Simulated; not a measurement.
Si2+, configuration [He] 2s2 2p5 3s2 4s1 (not the ground configuration). All-electron calculation, Dirac Kohn-Sham, LDA (Slater exchange, Perdew-Wang correlation), spin-unpolarised, spherical densities, finite nucleus; open shells fill j = l - 1/2 first; Fermi nuclear charge, rms radius 3.1224 fm. Program: a radial shooting solver on a logarithmic mesh with Libxc functionals.

Normalised radial functions P(r) = r R(r) (large component), r in bohr:

r,1s1/2,2p1/2,4s1/2
0.003592,0.3511,0.0013,0.0163
0.004677,0.4497,0.0022,0.0209
0.006042,0.5692,0.0035,0.0265
0.007868,0.7215,0.0058,0.0335
0.01016,0.9014,0.0093,0.0418
0.01323,1.1229,0.0153,0.0520
0.01709,1.3727,0.0246,0.0634
0.02226,1.6611,0.0399,0.0763
0.02875,1.9581,0.0633,0.0891
0.03744,2.2575,0.1006,0.1009
0.04836,2.5046,0.1553,0.1086
0.06298,2.6645,0.2381,0.1088
0.08135,2.6744,0.3515,0.0968
0.1059,2.4915,0.5081,0.0671
0.1368,2.1204,0.6979,0.0185
0.1782,1.5885,0.9197,-0.0499
0.2302,1.0316,1.1303,-0.1233
0.2997,0.5410,1.2935,-0.1842
0.3871,0.2258,1.3452,-0.1999
0.5041,0.0661,1.2495,-0.1440
0.6512,0.0134,1.0179,-0.0141
0.8479,0.0015,0.6962,0.1641
1.095,0.0001,0.3939,0.3050
1.426,0.0000,0.1688,0.3178
1.842,0.0000,0.0538,0.1413
2.399,0.0000,0.0108,-0.1862
3.099,0.0000,0.0013,-0.4816
4.035,0.0000,0.0001,-0.5822
5.212,0.0000,0.0000,-0.4411
6.787,0.0000,0.0000,-0.2047
8.767,0.0000,0.0000,-0.0569
11.42,0.0000,0.0000,-0.0079

1s1/2: eigenvalue -1838.2 eV, 0 radial nodes, <r> = 0.112 bohr, 90 % of the charge inside 0.199 bohr. 2p1/2: eigenvalue -145.22 eV, 0 radial nodes, <r> = 0.512 bohr, 90 % of the charge inside 0.854 bohr. 4s1/2: eigenvalue -12.937 eV, 3 radial nodes at r = 0.148, 0.666, 2.08 bohr, <r> = 4.12 bohr, 90 % of the charge inside 5.86 bohr.

Timing: the run behind this took 0.06 s of wall time on one thread (processor not recorded).
